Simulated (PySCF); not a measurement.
**What settings do to a single point of [Pb(CN)]+**

The sound run of [Pb(CN)]+ (singlet) uses PySCF 2.14.0, RKS BP86, Pb def2-SVP with ECP60, C def2-SVP, N def2-SVP; non-relativistic Hamiltonian with scalar-relativistic core potentials where named; density fitting; no spin-orbit coupling, grid (50, 194), threshold 1e-8 Eh and 55 cycles, at the relaxed geometry:

```xyz
3

Pb    0.0000    0.0000   -0.2216
C     0.0000    0.0000    2.0177
N     0.0000    0.0000    3.2012
```

There Pb1 has a Mulliken charge of 1.20 e and the dipole about the centre of mass is 3.75 D. Each run below changes one thing and starts from free metal ions and neutral atoms unless it says otherwise; with 55 cycles, smearing, a level shift and second-order steps follow where DIIS fails, and their cycles count. Energy shifts count from the sound run.

```csv
change,outcome,cycles,energy shift (eV),largest force component (eV/Å),charge on Pb1 (e),dipole about the centre of mass (D)
all coordinates × 1.12,converged,15,1.11,9.39,1.24,4.56
"spin (2S) set to 12, limit 73 cycles",not converged,73,–,–,–,–
start from a density of up to 30 smeared cycles (not counted),converged,8,0.0000,0.00,1.20,3.75
```

(1) One further run converged with energy shift (eV) 0.0044, largest force component (eV/Å) 0.02, charge on Pb1 (e) 1.20, dipole about the centre of mass (D) 3.75. Which change was it?
A. cycle limit 8
B. grid (40, 110)
C. threshold 1e-05

(2) And the other changes listed?

Forces carry noise of the integration grid, about 0.01 to 0.03 eV/Å.

Results:

(1) B.

(2) 
```json
{"change": "threshold 1e-05", "outcome": "converged", "cycles": "12", "energy shift (eV)": "0.0000", "largest force component (eV/Å)": "0.01", "charge on Pb1 (e)": "1.20", "dipole about the centre of mass (D)": "3.76"}
{"change": "cycle limit 8", "outcome": "not converged", "cycles": "8", "energy shift (eV)": "–", "largest force component (eV/Å)": "–", "charge on Pb1 (e)": "–", "dipole about the centre of mass (D)": "–"}
```

Cost: 8 timed runs behind this (inputs of 3 atoms; 2 unconverged or failed) lasted 0.4 to 4.2 s of wall time each (median 0.95 s), on 2 threads of Arm Neoverse V2. The hosts were shared with other jobs, which can slow a run.
